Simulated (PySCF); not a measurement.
CH₆N, charge +1. Atoms are numbered in the order given.

```xyz
8

C      0.0000     0.0000    -0.7924
N      0.0000     0.0000     0.7045
H      0.0000    -1.0314    -1.1371
H      0.8932     0.5157    -1.1371
H     -0.8932     0.5157    -1.1371
H     -0.8243    -0.4759     1.0781
H      0.0000     0.9519     1.0781
H      0.8243    -0.4759     1.0781
```
Charge +1, spin multiplicity 1.

Coordinates come from a PBE0-D3(BJ)/def2-TZVP optimisation.

Computed with CAM-B3LYP/def2-TZVPD in PySCF.

Mulliken values depend strongly on the basis, most of all with diffuse functions as here. Atomic charges (e):

```csv
atom,IAO,meta-Löwdin,Mulliken
C1,-0.32,-0.23,-0.77
N2,-0.33,-0.20,-0.35
H3,0.20,0.17,0.35
H4,0.20,0.17,0.35
H5,0.20,0.17,0.35
H6,0.35,0.31,0.36
H7,0.35,0.31,0.36
H8,0.35,0.31,0.36
```
